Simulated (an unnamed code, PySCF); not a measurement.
Species: SbF$_{3}$ (charge 0, triplet). 
Structure (B3LYP-D3(BJ)/def2-TZVP (unnamed code) minimum search):
```xyz
4

Sb     0.0798     0.0639     0.0272
F     -1.3620    -1.0901    -0.4643
F     -0.7420     1.8500     0.1777
F      1.6519    -1.1218     0.1325
```
Charge 0, spin multiplicity 3.

Dipole moments at this geometry, in debye (magnitudes).

```json
[
 {"level": "SVWN5/def2-TZVPD", "program": "unnamed code", "dipole (D)": "0.95"},
 {"level": "PBE/def2-TZVPD", "program": "unnamed code", "dipole (D)": "0.95"},
 {"level": "B97M-V/def2-TZVPD", "program": "unnamed code", "dipole (D)": "1.02"},
 {"level": "B3LYP/def2-TZVPD", "program": "unnamed code", "dipole (D)": "1.08"},
 {"level": "PBE0/def2-TZVPD", "program": "unnamed code", "dipole (D)": "(withheld)"},
 {"level": "TPSSh/def2-TZVPD", "program": "PySCF", "dipole (D)": "1.00"},
 {"level": "r2SCAN0/def2-TZVPD", "program": "unnamed code", "dipole (D)": "1.09"},
 {"level": "M06-2X/def2-TZVPD", "program": "PySCF", "dipole (D)": "1.09"},
 {"level": "CAM-B3LYP/def2-TZVPD", "program": "PySCF", "dipole (D)": "1.12"},
 {"level": "LC-wPBE/def2-TZVPD", "program": "unnamed code", "dipole (D)": "1.07"},
 {"level": "wB97M-V/def2-TZVPD", "program": "unnamed code", "dipole (D)": "1.07"},
 {"level": "wB97X-V/def2-TZVPD", "program": "unnamed code", "dipole (D)": "1.08"},
 {"level": "CCSD(T)/def2-SVPD", "program": "unnamed code", "dipole (D)": "(withheld)"}
]
```

**Question.** What belongs in the gaps?

**Answer.** 
- PBE0/def2-TZVPD, dipole (D): 1.06
- CCSD(T)/def2-SVPD, dipole (D): 1.07
